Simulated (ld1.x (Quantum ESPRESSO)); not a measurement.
## Building the ultrasoft potential for Hf (Z = 72) (PBEsol, scalar-relativistic).

ld1.x (Quantum ESPRESSO) 7.5 input, shortened:

```
&input
   title='Hf', zed=72., rel=1, dft='PBESOL', iswitch=3,
   config='[Xe] 4f14 5d2 6s0.5 6p0'
 /
 &inputp
   pseudotype=3, tm=.true., lloc=-1, rcloc=1.55,
   nlcc=.true., new_core_ps=.true., rcore=1.55,
   which_augfun='PSQ', rmatch_augfun_nc=.true.
 /
6
5S  1  0   2.00   0.00  1.45  1.55  0.0
6S  2  0   0.50   0.00  1.45  1.55  0.0
5P  2  1   6.00   0.00  1.90  2.05  0.0
6P  3  1   0.00   0.00  1.90  2.05  0.0
5D  3  2   2.00   0.00  1.40  1.80  0.0
5D  3  2   0.00   1.40  1.40  1.80  0.0
 &test
   configts(1)='5s2 5p6 5d2 6s0.5 6p0'
 /
```

All-electron outer shells of the reference configuration (PBEsol, scalar-relativistic, ld1.x):

| shell | level (eV) | outermost node (bohr) | outermost maximum (bohr) |
| --- | --- | --- | --- |
| 5s | -77.92 | 0.55 | 1.01 |
| 5p | -46.47 | 0.60 | 1.16 |
| 4f | -27.74 | – | 0.45 |
| 6s | -14.15 | 1.36 | 2.71 |
| 5d | -12.87 | 0.67 | 1.65 |
| 6p | -9.04 | 1.63 | 3.44 |

**Question.** Does the generator finish with these settings?

**Answer.** Yes, a potential is produced and its reference levels are reproduced.

**Question.** Is the overlap operator S = 1 + Σ q|β⟩⟨β| positive definite (Bessel basis up to 400 Ry)?

**Answer.** No: its lowest eigenvalue is -0.070, in the p channel, so the generalised eigenproblem breaks down once the basis is large enough.

Test run stopped at test 1 of 7 (negative rho).

The ghost test of this file was not conclusive. Its overlap operator is not positive definite in a basis up to 400 Ry (lowest eigenvalue p -0.07), so the file is unfit for use: the generalised eigenproblem breaks down once the basis is large enough, and its test numbers describe a broken file.

Timing: the run behind this took 3.6 s of wall time on one thread (processor not recorded).
